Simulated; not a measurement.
All-electron atom: neutral copper in [Ar] 3d10 4s1.

Method: non-relativistic Kohn-Sham, BP86, spin-polarised, spherical densities, point nucleus; open shells are filled with parallel spins first; computed with a radial shooting solver on a logarithmic mesh with Libxc functionals.

Energy parts (Ry):
total: -3281.60793
kinetic: 3279.17659
electron-nucleus: -7854.51274
Hartree: 1428.61410
exchange-correlation: -134.88589

Orbitals (lengths in bohr, moments of r in powers of bohr; r(max) is where P^2 peaks):
1s up: occ. 1; eigenvalue (Ry) -643.0566; r(max) 0.03488; <r> 0.05290; <1/r> 28.51; <r^4> 0.00003581
1s down: occ. 1; eigenvalue (Ry) -643.0545; r(max) 0.03488; <r> 0.05290; <1/r> 28.51; <r^4> 0.00003581
2s down: occ. 1; eigenvalue (Ry) -76.45894; r(max) 0.1997; <r> 0.2386; <1/r> 6.193; <r^4> 0.007806
2s up: occ. 1; eigenvalue (Ry) -76.45623; r(max) 0.1997; <r> 0.2386; <1/r> 6.193; <r^4> 0.007805
2p down: occ. 3; eigenvalue (Ry) -67.02987; r(max) 0.1595; <r> 0.2078; <1/r> 6.156; <r^4> 0.005639
2p up: occ. 3; eigenvalue (Ry) -67.02831; r(max) 0.1595; <r> 0.2078; <1/r> 6.156; <r^4> 0.005638
3s down: occ. 1; eigenvalue (Ry) -8.15921; r(max) 0.6216; <r> 0.7221; <1/r> 1.960; <r^4> 0.5968
3s up: occ. 1; eigenvalue (Ry) -8.15600; r(max) 0.6216; <r> 0.7224; <1/r> 1.960; <r^4> 0.5990
3p down: occ. 3; eigenvalue (Ry) -5.23098; r(max) 0.6228; <r> 0.7537; <1/r> 1.828; <r^4> 0.8106
3p up: occ. 3; eigenvalue (Ry) -5.22884; r(max) 0.6229; <r> 0.7545; <1/r> 1.827; <r^4> 0.8175
3d up: occ. 5; eigenvalue (Ry) -0.39491; r(max) 0.6010; <r> 1.054; <1/r> 1.365; <r^4> 9.824
3d down: occ. 5; eigenvalue (Ry) -0.38410; r(max) 0.6000; <r> 1.026; <1/r> 1.384; <r^4> 8.369
4s up: occ. 1; eigenvalue (Ry) -0.36700; r(max) 2.321; <r> 2.934; <1/r> 0.4407; <r^4> 183.7
4s down: occ. 0; eigenvalue (Ry) -0.29784; r(max) 2.305; <r> 3.008; <1/r> 0.4348; <r^4> 219.6

The highest occupied level is 4s up at -4.993 eV. Summed over all electrons, <r^2> = 31.31 bohr^2, which gives a Langevin (diamagnetic) susceptibility term of -24.8 x 10^-6 cm^3/mol.

The run behind this took 0.26 s of wall time on one thread (processor not recorded).
